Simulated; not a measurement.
Correlation energies from several functionals, in hartree. Species: Si2+ [Ne] 3s2; B3+ [He]; Gd3+ [Xe] 4f7; Dy54+ [Ne] 3s2. All-electron calculation, non-relativistic Kohn-Sham, PBE, spin-polarised, spherical densities, point nucleus. Program: a radial shooting solver on a logarithmic mesh with Libxc functionals. Every spin shell is full or empty, so the densities are truly spherical. Functionals are evaluated on that one density, not self-consistently.

functional      Si2+        B3+     Gd3+     Dy54+
PW92        -0.96769   -0.16252  -6.1721   -1.5945
VWN5        -0.97232   -0.16340  -6.1986   -1.5992
PZ          -0.96546   -0.16183  -6.1648   -1.6008
Wigner      -0.62339   -0.10593  -3.2270  -0.66876
LYP         -0.49749  -0.049926  -3.2249  -0.61467
P86         -0.49488  -0.052683  -3.9722  -0.95894
PW91        -0.47981  -0.055216  -3.7955  -0.64247
B95         -0.51736  -0.060212  -4.3615  -0.87522

Cost: 4 timed runs behind this took 0.05 to 0.19 s of wall time each, on one thread (processor not recorded).
